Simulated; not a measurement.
Q: All-electron atom: Cm+ in [Rn] 5f7 7s2. Method: scalar-relativistic Kohn-Sham, PBE, spin-polarised, spherical densities, point nucleus; open shells are filled with parallel spins first (spin-orbit coupling, left out, can overturn this in heavy ions); hard spherical wall at 2 bohr; computed with a radial shooting solver on a logarithmic mesh with Libxc functionals. Some entries of the table are withheld. Estimate them.

orbital,occ.,eigenvalue (eV),<r> (bohr)
1s down,1,-128903.8,0.01278
1s up,1,-128903.8,0.01278
2s up,1,-24441.22,0.05363
2s down,1,-24441.20,0.05363
2p up,3,-19945.55,0.05065
2p down,3,-19945.53,0.05065
3s up,1,-6201.958,0.1385
3s down,1,-6201.025,0.1385
3p up,3,-4968.008,0.1439
3p down,3,-4967.023,0.1439
3d up,5,-3973.606,0.1312
3d down,5,-3972.835,0.1312
4s up,1,-1569.200,0.2988
4s down,1,-1568.592,0.2989
4p up,3,-1167.683,0.3242
4p down,3,-1167.188,0.3242
4d up,5,-789.9046,0.3358
4d down,5,-789.3580,0.3358
4f up,7,-398.0587,0.3289
4f down,7,-397.1705,0.3288
5s up,1,-310.2363,0.6194
5s down,1,-307.3288,0.6174
5p up,3,-186.4148,0.7053
5p down,3,-182.6141,0.7028
5d up,5,-64.0649,0.8268
5d down,5,-59.5682,0.8246
6s up,1,-2.2490,1.185
6s down,1,1.8872,1.188
6p up,3,41.2381,1.241
6p down,3,44.8138,1.245
5f up,7,49.1335,1.028
5f down,0,53.8365,1.030
6d up,0,99.6482,(1)
6d down,0,102.7101,(2)
6f up,0,179.7022,1.164
6f down,0,182.6319,1.162
7s up,1,193.6897,1.226
7s down,1,196.8250,1.224
7p up,0,252.4332,1.206
7p down,0,255.6304,1.205

A: 
(1) 6d up <r> (bohr): 1.248
(2) 6d down <r> (bohr): 1.251

The run behind this took 0.43 s (wall time) on one thread (processor not recorded).
